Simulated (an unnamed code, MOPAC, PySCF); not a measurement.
Members of the series GeXY, Y = chloro; each row names its spin state. All species are isolated molecules in the gas phase. One relaxed conformer stands for each flexible species; it need not be the lowest. Strings in code marks are SMILES.

Quantity: adiabatic spin-state energy, in kcal/mol. HF references are unrestricted for open shells and restricted for singlets. The restricted reference of `[SiH3][Ge][Cl]` and `[Cl][GeH]` is unstable towards unrestricted orbitals. Semi-empirical values (MOPAC) are differences of heats of formation.

Level 1: frozen-core CCSD(T)/cc-pVDZ // B3LYP-D3(BJ)/def2-TZVP (unnamed code)
Level 2: PBE-D3(BJ)/def2-TZVP // B3LYP-D3(BJ)/def2-TZVP (PySCF)
Level 3: B3LYP/6-311+G** (LANL2DZ on Ge) // B3LYP-D3(BJ)/def2-TZVP (PySCF)
Level 4: AM1 // B3LYP-D3(BJ)/def2-TZVP (MOPAC)

```tsv
species	level 2	level 3	level 4
`[SiH3][Ge][Cl]`: multiplicity 3 minus multiplicity 1	25.7	24.6	-25.9
`[C-]#[N+][Ge][Cl]`: multiplicity 3 minus multiplicity 1	57.0	56.3	-4.45
`[Cl][GeH]`: multiplicity 3 minus multiplicity 1	38.7	37.0	-16.7
`[SH][Ge][Cl]`: multiplicity 3 minus multiplicity 1	52.5	49.5	-9.34
`[Cl][Ge][Cl]`: multiplicity 3 minus multiplicity 1	61.0	57.8	-6.42
```

What does level 1 give for each?


- `[SiH3][Ge][Cl]`: multiplicity 3 minus multiplicity 1: 24.8
- `[C-]#[N+][Ge][Cl]`: multiplicity 3 minus multiplicity 1: 57.3
- `[Cl][GeH]`: multiplicity 3 minus multiplicity 1: 37.4
- `[SH][Ge][Cl]`: multiplicity 3 minus multiplicity 1: 51.2
- `[Cl][Ge][Cl]`: multiplicity 3 minus multiplicity 1: 58.6
